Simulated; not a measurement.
A geometry optimisation was started from the structure below. Ga2(mu-H)2Cl4, the hydrogen-bridged isomer, was drawn with each H bonded to only one Ga (bonds 4 Cl–Ga, 1 Ga–Ga, 2 Ga–H); in the force-field geometry of that drawing, bond Ga2-H3 was stretched by 1.4 A.

```xyz
8

Ga     1.2425    -0.5299    -0.0053
Ga    -1.5187     0.3127     0.0087
H      0.7636     2.2410    -0.0156
Cl     2.1016    -0.0530     1.8172
Cl     2.1193    -0.0655    -1.8233
H      0.0606    -1.5815    -0.0132
Cl    -2.3754    -0.1544     1.8333
Cl    -2.3938    -0.1692    -1.8019
```
Charge 0, spin multiplicity 1.

The numbers are results of PBE0/def2-TZVP, restricted, not measurements.

After 13 energy evaluations the energy has fallen by 345.0 kJ/mol and both hydrogens have moved into bridging positions, giving Ga2(mu-H)2Cl4. Against the start: Newly counted as bonds: Ga1–H3 (2.81 → 1.76 Å), Ga2–H3 (2.99 → 1.76 Å), Ga2–H6 (2.47 → 1.76 Å). The end point (D2h): a local minimum; chlorine-bridged isomers were not compared.

Final geometry:
```xyz
8

Ga     1.2750    -0.0686    -0.0032
Ga    -1.2750     0.0685     0.0031
H      0.0651     1.2062    -0.0035
Cl     2.2684    -0.1173     1.8683
Cl     2.2593    -0.1270    -1.8792
H     -0.0650    -1.2063     0.0030
Cl    -2.2588     0.1270     1.8794
Cl    -2.2693     0.1176    -1.8679
```

Bonds are judged by distance (1.2 times the sum of covalent radii, 1.32 for bridging hydrogen, 1.5 where pieces are held stiffly; atoms across a flat four-ring of two O, N, S or halogen bridges, and doubly bridged s-block atoms, are not joined).
